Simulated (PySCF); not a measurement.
## Continuum solvent and chemical shifts

Numbering as in the mapped SMILES `[CH2:1]=[C:2](/[CH:3]=[CH:4]/[F:5])[CH2:6][B:7]([OH:8])[OH:9]`; H(Xn) means a hydrogen on atom n. Ha(C1) is cis to C3; Hb(C1) is trans to C3.

GIAO PBE0/pcSseg-1 in PySCF 2.14 on one PBE0-D3(BJ)/def2-SVP conformer, non-relativistic, equivalent nuclei averaged. Solvents enter as an IEF-PCM continuum (methanol with ε = 32.6, acetonitrile with ε = 35.7) around the gas-phase geometry. Shifts are referred to TMS, CFCl3, BF3·OEt2 computed in the same medium.

Gas phase, δ in ppm: C4 159.2, C2 145.9, C1 123.1, C3 123.0, C6 22.3, F5 -124.4, B7 30.6, H(C4) 6.57, H(C3) 6.25, Ha(C1) 5.18, Hb(C1) 5.00, H(O8)/H(O9) 3.64, H(C6) 1.47. Dipole moment 2.67 D.

(1) How does each δ change in the continuum?

(2) Which of the listed nuclei move most (in ppm), and what does the model miss? (N and O are left out, as their reference compounds move with the solvent too.)

## Answers

(1) 
```
      atoms                                 environment  Δδ, methanol  Δδ, acetonitrile
         C4                                   alkene CH          +3.0              +3.0
         C2             fully substituted alkene carbon          +3.4              +3.4
         C1                        terminal =CH2 carbon          +0.6              +0.6
         C3                                   alkene CH          +0.1               0.0
         C6                 allylic sp3 CH2 bonded to B          +0.7              +0.7
         F5                            vinylic fluorine          -2.0              -1.9
         B7                      boron bonded to C, 2 O          +0.9              +0.9
      H(C4)                    hydrogen on an alkene CH         +0.33             +0.33
      H(C3)                    hydrogen on an alkene CH         +0.10             +0.10
     Ha(C1)          hydrogen on a terminal =CH2 carbon         +0.10             +0.10
     Hb(C1)          hydrogen on a terminal =CH2 carbon         +0.17             +0.17
H(O8)/H(O9)           hydrogen on an oxygen bonded to B         +0.81             +0.81
      H(C6)  hydrogen on an allylic sp3 CH2 bonded to B         +0.34             +0.34
```

Changes are relative to the gas phase. The dipole moment becomes 3.42 D in methanol, 3.42 D in acetonitrile.

(2) C2 (fully substituted alkene carbon, +3.4 ppm) in acetonitrile. A continuum only polarises the solute; specific hydrogen bonds, the anisotropy of aromatic solvents and changes of geometry or conformer are outside it.

Timing: 3 timed runs behind this (PBE0/pcSseg-1 NMR shielding; inputs of 17 atoms) took 28 to 31 s of wall time each, on one thread of Arm Neoverse V2. The hosts were shared with other jobs, which can slow a run.
